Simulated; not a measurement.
Consider the cleavage of the Si–Ga bond: `[CH3][GaH][SiH2]S` + `C[SeH]` → `C[Se][SiH2]S` + `[CH3][GaH2]`.

Program: an electronic-structure code. Geometries: PBE0-D4/def2-TZVP. ΔE: electronic, gas phase. CCSD(T)/CBS adds triple-zeta CCSD(T) − MP2 to the extrapolated MP2 energy (def2 sets, frozen cores). Functionals use def2-TZVPP. B3LYP here is the variant with VWN-RPA as its local correlation; programs differ in this. For Ga, Se outer-core shells are correlated without core-valence functions, which leaves a few kJ/mol of doubt a bond. Scalar relativity is left out up to krypton. Each species was taken in one conformer, which may not be the lowest. Close contacts that the SMILES don't draw, and that count in the energies: S···Ga 2.84 Å in `[CH3][GaH][SiH2]S`.

```csv
level,ΔE (kcal/mol),difference from CCSD(T)/CBS
PBE-D4,-9.8,3.2
r2SCAN-D4,-11.6,1.4
PBE0-D4,-11.5,1.5
B3LYP-D4,-12.6,0.4
ωB97X-V,-13.7,-0.7
ωB97M-V,-13.4,-0.4
B2PLYP,-13.2,-0.2
PBE,-9.7,3.3
r2SCAN,-11.6,1.4
PBE0,-11.4,1.6
B3LYP,-12.4,0.6
HF/def2-TZVPP,-17.7,-4.7
MP2/def2-TZVPP,-14.1,-1.1
SCS-MP2/def2-TZVPP,-14.2,-1.2
CCSD/def2-TZVPP,-12.7,0.3
CCSD(T)/def2-TZVPP,-12.0,1.0
HF/def2-QZVPP,-18.1,-5.1
MP2/def2-QZVPP,-14.8,-1.8
SCS-MP2/def2-QZVPP,-15.0,-2.0
HF/CBS(def2),-18.1,-5.1
MP2/CBS(def2),-15.1,-2.1
CCSD/CBS(def2),-13.7,-0.7
CCSD(T)/CBS,-13.0,0
```

Largest T1 diagnostic among the species: 0.013.

From PBE to PBE0 (25 % exact exchange), in def2-TZVPP and without D4, ΔE moves by −1.7 kcal/mol. In def2-TZVPP, CCSD(T) changes the Hartree–Fock value by +5.8 kcal/mol (the triples alone add +0.7 kcal/mol) and MP2 changes it by +3.7 kcal/mol.

CCSD(T)/CBS has its own doubt, a few kJ/mol and more with outer-core shells, so smaller differences from it don't rank the levels.

Wall-clock times of runs on species here (6 to 11 atoms): PBE-D4/def2-TZVPP single point (4 runs), 1.6 to 3.1 s each; r2SCAN-D4/def2-TZVPP single point (4 runs), 3.2 to 6.5 s each; MP2/def2-QZVPP single point (4 runs), 9 to 25 s each; CCSD(T)/def2-TZVPP single point (4 runs), 17 s to 2.9 min each. They ran on 2 to 4 threads of Arm Neoverse V1 or Arm Neoverse V2 (where recorded). Some hosts were shared with other jobs. The program was a development build.
